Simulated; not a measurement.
Spin polarisation of the 7p1 shell in Lr. Start: [Rn] 5f14 7s2 7p(up 0.5, down 0.5); electrons of 7p are moved from spin down to spin up, other shells keep equal spins. All-electron calculation, scalar-relativistic Kohn-Sham, PBE, spin-polarised, spherical densities, finite nucleus; Fermi nuclear charge, rms radius of each element as measured or else 0.836 A^(1/3) + 0.57 fm. Program: a radial shooting solver on a logarithmic mesh with Libxc functionals.

| moment (Bohr magnetons) | E - E(0) (eV) | e(7p up) (eV) | e(7p down) (eV) | 7s down minus up (eV) | 5f down minus up (eV) | 6p down minus up (eV) |
|---|---|---|---|---|---|---|
| 0 | 0.000 | -1.905 | -1.905 | 0.000 | 0.000 | 0.000 |
| 0.25 | -0.008 | -1.968 | -1.834 | 0.095 | 0.003 | 0.006 |
| 0.5 | -0.034 | -2.025 | -1.756 | 0.191 | 0.006 | 0.012 |
| 0.75 | -0.076 | -2.075 | -1.668 | 0.287 | 0.009 | 0.018 |
| 1 | -0.137 | -2.120 | -1.545 | 0.384 | 0.013 | 0.024 |

At moment 1 the spin-polarisation energy is -0.137 eV and the 7p exchange splitting 0.575 eV, that is 0.575 eV per Bohr magneton; E = -I m^2/4 would give I = 0.546 eV.

Timing: 5 timed runs behind this took 0.35 to 0.36 s of wall time each (median 0.36 s), on one thread (processor not recorded).
